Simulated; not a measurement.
Reactions of F2GeH6N2Si, SMILES `[NH2][GeH2][Si](N)(F)F`.

Gas-phase electronic energies from the program, PBE0-D4/def2-TZVP geometries. CCSD(T)/CBS is the MP2 limit (def2-TZVPP, def2-QZVPP) plus CCSD(T) − MP2 in def2-TZVPP, frozen cores. This one scheme is used for every species. DFT in def2-TZVPP. For Ge outer-core shells are correlated without core-valence functions, which leaves a few kJ/mol of doubt a bond. Scalar relativity is left out up to krypton. One conformer a species, not always the lowest.

```
                                                                                 reaction  MP2/CBS(def2) (kcal/mol)  CCSD/CBS(def2) (kcal/mol)  r2SCAN-D4 (kcal/mol)
                        `[NH2][GeH2][Si](N)(F)F` + H₂O → `[NH2][GeH2][OH]` + `N[SiH](F)F`                      -8.8                       -8.3                  -7.7
                      `[NH2][GeH2][Si](N)(F)F` + CH₃NH₂ → `CN[Si](N)(F)F` + `[NH2][GeH3]`                     -20.1                      -19.9                 -19.0
`[NH2][GeH2][Si](N)(F)F` + `[NH2][GeH2][OH]` → `[NH2][GeH2][O][GeH2][NH2]` + `N[SiH](F)F`                     -17.0                      -15.7                 -14.3
          `[NH2][GeH2][Si](N)(F)F` + `N[SiH2]N` → `N[SiH2][NH][GeH2][NH2]` + `N[SiH](F)F`                      -8.3                       -7.1                  -4.9
                       `[NH2][GeH2][Si](N)(F)F` + CH₃OH → `CO[Si](N)(F)F` + `[NH2][GeH3]`                     -29.1                      -29.3                 -28.3
                                 `[NH2][GeH2][Si](N)(F)F` → `F[Si]F` + `[NH2][GeH2][NH2]`                      51.5                       49.2                  54.1
                                     `[NH2][GeH2][Si](N)(F)F` → `[GeH2]` + `N[Si](N)(F)F`                      23.7                       18.7                  23.6
                 `[NH2][GeH2][Si](N)(F)F` + `N=CO` → `N=[C](O)[GeH2][NH2]` + `N[SiH](F)F`                       1.8                        3.1                   4.2
                                   `[NH2][GeH2][Si](N)(F)F` → `[NH2][GeH2][F]` + `N[Si]F`                      53.2                       50.8                  53.3
                          `[NH2][GeH2][Si](N)(F)F` + H₂O → `N[Si](O)(F)F` + `[NH2][GeH3]`                     -28.0                      -28.5                 -28.3
```

Problem. Give the CCSD(T)/CBS values in the same order. (Estimate.)

Solution. The program gave: -7.7, -19.4, -15.7, -7.0, -28.5, 49.2, 20.5, 2.9, 50.8, -27.6 kcal/mol.

Largest T1 diagnostic: 0.015, for `F[Si]F`.

Wall times of runs on species here (3 to 14 atoms): PBE0-D4/def2-TZVPP single point (21 runs), 0.2 to 12 s each on 2 to 4 threads, plus one NVIDIA H100 GPU for 3 of the runs; CCSD(T)/def2-QZVPP single point (9 runs), 1.4 s to 9.2 min each on 2 threads, plus one NVIDIA H100 GPU for 3 of the runs; MP2/def2-QZVPP single point (12 runs), 4.9 to 60 s each on 2 to 4 threads, plus one NVIDIA H100 GPU for 3 of the runs; PBE0-D4/def2-TZVP vibrational analysis (16 runs), 0.8 s to 6.4 min each on 2 to 4 threads. They ran on various AMD EPYC and Arm Neoverse processors (where recorded). Some hosts and some GPUs were shared with other jobs. The program was a development build.
